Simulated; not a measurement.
The lutetium ion Lu4+, 67 electrons, occupied as [Xe] 4f12 6s1 (not the ground configuration). Method: Dirac Kohn-Sham, BLYP, spin-unpolarised, spherical densities, finite nucleus; open shells fill j = l - 1/2 first; Fermi nuclear charge, rms radius 5.37 fm; computed with a radial shooting solver on a logarithmic mesh with Libxc functionals.

Unscreened Slater integrals over Kohn-Sham orbitals (hartree). Large and small components are both included.

\begin{tabular}{lr}
integral & value \\ \hline
F0(6s1/2,6s1/2) & 0.35207 \\
F0(6s1/2,4f7/2) & 0.45871 \\
G3(6s1/2,4f7/2) & 0.019662 \\
F0(6s1/2,4f5/2) & 0.45919 \\
G3(6s1/2,4f5/2) & 0.019349 \\
F0(6s1/2,5p3/2) & 0.42504 \\
G1(6s1/2,5p3/2) & 0.043053 \\
F0(4f7/2,4f7/2) & 1.3944 \\
F2(4f7/2,4f7/2) & 0.66972 \\
F4(4f7/2,4f7/2) & 0.42155 \\
F6(4f7/2,4f7/2) & 0.30366 \\
F0(4f7/2,4f5/2) & 1.4040 \\
F2(4f7/2,4f5/2) & 0.67445 \\
F4(4f7/2,4f5/2) & 0.42457 \\
G2(4f7/2,4f5/2) & 0.67221 \\
G4(4f7/2,4f5/2) & 0.42323 \\
G6(4f7/2,4f5/2) & 0.30490 \\
F0(4f7/2,5p3/2) & 0.83086 \\
F2(4f7/2,5p3/2) & 0.27096 \\
G2(4f7/2,5p3/2) & 0.12300 \\
G4(4f7/2,5p3/2) & 0.098826 \\
F0(4f5/2,4f5/2) & 1.4137 \\
F2(4f5/2,4f5/2) & 0.67936 \\
F4(4f5/2,4f5/2) & 0.42773 \\
F0(4f5/2,5p3/2) & 0.83280 \\
F2(4f5/2,5p3/2) & 0.26838 \\
G2(4f5/2,5p3/2) & 0.11960 \\
G4(4f5/2,5p3/2) & 0.096505 \\
F0(5p3/2,5p3/2) & 0.68348 \\
F2(5p3/2,5p3/2) & 0.37032 \\
\end{tabular}

The calculation behind this took 0.21 s of wall time on one thread (processor not recorded).
